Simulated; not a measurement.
Rh XXXVII, 9 electrons, occupied as 1s1.75 2s2 2p5 3d0.25 (fractional occupations, a model configuration).

Calculated with a radial shooting solver on a logarithmic mesh with Libxc functionals: non-relativistic Kohn-Sham, PBE, spin-polarised, spherical densities, point nucleus; open shells are filled with parallel spins first (spin-orbit coupling, left out, can overturn this in heavy ions); relativity is left out, which matters for an element this heavy.

Energy parts (eV):
| part | energy |
|---|---|
| total | -89207.380 |
| kinetic | 89197.445 |
| electron-nucleus | -186099.211 |
| Hartree | 9406.701 |
| exchange-correlation | -1712.315 |

Orbitals (lengths in bohr, moments of r in powers of bohr):
orbital  occ.  eigenvalue (eV)  <1/r>
1s up       1        -24847.74  44.60
1s down  0.75        -24806.80  44.58
2s up       1        -5325.505  10.44
2s down     1        -5309.210  10.42
2p up       3        -5146.964  10.41
2p down     2        -5128.008  10.40
3d up    0.25        -2063.663  4.249
3d down     0        -2055.001  4.246

The highest occupied level is 3d up at -2063.7 eV. The electron density at the nucleus is 5.61e+04 e/bohr^3. The density falls to 0.001 e/bohr^3 at r = 0.70 bohr. Virial ratio -V/T = 2.00011. Summed over all electrons, <r^2> = 0.1609 bohr^2, which gives a Langevin (diamagnetic) susceptibility term of -0.127 x 10^-6 cm^3/mol. The spin density at the nucleus is 7150 e/bohr^3 (1s 7141, 2s 9). Spin moment in Bohr magnetons: 1.5.

Time and hardware: the calculation behind this took 0.06 s of wall time on one thread (processor not recorded).
